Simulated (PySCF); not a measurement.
A geometry optimisation on `C#Cc1cccc2c1C=C2`.

Computed with PBE0-D3(BJ)/def2-SVP geometry optimisation, gas phase (PySCF 2.14.0). Start geometry: GFN2-xTB. The input is one job of a driver script: a line of settings, then coordinates in Å.

Input:
```
{"job": {"xc": "PBE0", "basis": "def2-SVP", "d3": "d3bj", "grid": 2, "kind": "geom"}, "charge": 0, "multiplicity": 1}
C      2.814911    -1.598823     1.352251
C      1.937918    -0.936126     0.869053
C      0.909763    -0.151038     0.300342
C      1.170539     1.190099    -0.135619
C      0.201630     1.974562    -0.688793
C     -1.136431     1.519982    -0.872659
C     -1.374943     0.256755    -0.460495
C     -0.370792    -0.570742     0.117698
C     -1.396258    -1.661745     0.251294
C     -2.346942    -0.884726    -0.293547
H      3.579055    -2.180167     1.774790
H      2.173744     1.571908    -0.013858
H      0.449511     2.978210    -1.002753
H     -1.878002     2.167884    -1.314640
H     -1.354742    -2.662805     0.634931
H     -3.386561    -1.004283    -0.529406
```

Output:
```
step   0  E = -383.78624156  max force = 0.015414
step   1  E = -383.78881120  max force = 0.002383
step   2  E = -383.78883144  max force = 0.000359
step   3  E = -383.78883275  max force = 0.000288
optimisation converged
```

Energies in Eh; «max force» is the largest Cartesian gradient component in Eh/bohr.

Question: Give the first gradient maximum in eV/Å.

Answer: With 1 Eh/bohr = 51.422 eV/Å, 0.793 eV/Å.

Question: How much energy does the optimisation release, in kcal/mol?

Answer: E(step 0) − E(last step) = 0.002591 Eh, which is 1.6 kcal/mol.

In short: final energy -383.78883 Eh after 3 steps; dipole 1.08 D.

Question: Where do the atoms end?

Answer: 0.028 Å rms from the input after alignment:
```
atom  x, y, z in Å
C1     2.7991   -1.5111    1.1444
C2     1.9195   -0.8331    0.6550
C3     0.8955   -0.0250    0.0782
C4     1.1603    1.3268   -0.3591
C5     0.1827    2.1144   -0.9161
C6    -1.1615    1.6473   -1.0993
C7    -1.3998    0.3740   -0.6841
C8    -0.3949   -0.4473   -0.1072
C9    -1.4144   -1.5538    0.0363
C10   -2.3775   -0.7758   -0.5132
H11    3.5746   -2.1145    1.5781
H12    2.1723    1.7165   -0.2355
H13    0.4366    3.1297   -1.2299
H14   -1.9219    2.2921   -1.5447
H15   -1.3847   -2.5713    0.4262
H16   -3.4340   -0.9227   -0.7403
```

On Arm Neoverse V1, one thread, shared host, this took 57 s and 0.79 GiB of memory at its peak.
Labels such as C1 count atoms from 1, the log's own numbers from 0.
